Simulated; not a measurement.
Values are calculated unless marked as measured or tabulated.
Correlation energies from several functionals, in hartree. Species: Eu30+ [Ar] 3d10 4s2 4p3; Bi [Hg] 6p3; Ne [Ne]; Og [Rn] 5f14 6d10 7s2 7p6; Ba+ [Xe] 6s1. Code: a radial shooting solver on a logarithmic mesh with Libxc functionals. Model: non-relativistic Kohn-Sham, LDA (Slater exchange, Perdew-Wang correlation), spin-polarised, spherical densities, point nucleus. Every spin shell is full or empty, so the densities are truly spherical. Functionals are evaluated on that one density, not self-consistently.

functional    Eu30+       Bi        Ne       Og      Ba+
PW92        -3.8504  -8.6279  -0.73980  -12.886  -5.3203
VWN5        -3.8651  -8.6632  -0.74337  -12.934  -5.3430
Chachiyo    -3.8124  -8.5334  -0.72426  -12.761  -5.2529
PBE         -1.8400  -5.0904  -0.34648  -7.8570  -2.9854
LYP         -1.8161  -4.4773  -0.38293  -6.5815  -2.8086
P86         -2.2436  -5.7209  -0.38460  -8.7833  -3.3907
PW91        -2.0709  -5.4594  -0.37790  -8.3890  -3.2250
AM05        -3.5795  -8.1364  -0.66477  -12.236  -4.9642
OP (B88)    -1.7579  -4.3862  -0.37722  -6.4985  -2.7275
SCAN        -1.8649  -5.1244  -0.34405  -7.9100  -2.9897
r2SCAN      -1.8778  -5.1422  -0.34623  -7.9142  -3.0089
Tao-Mo      -1.7755  -4.9753  -0.31066  -7.7208  -2.8879

Run times: 5 timed runs behind this took 0.15 to 0.51 s of wall time each (median 0.36 s), on one thread (processor not recorded).
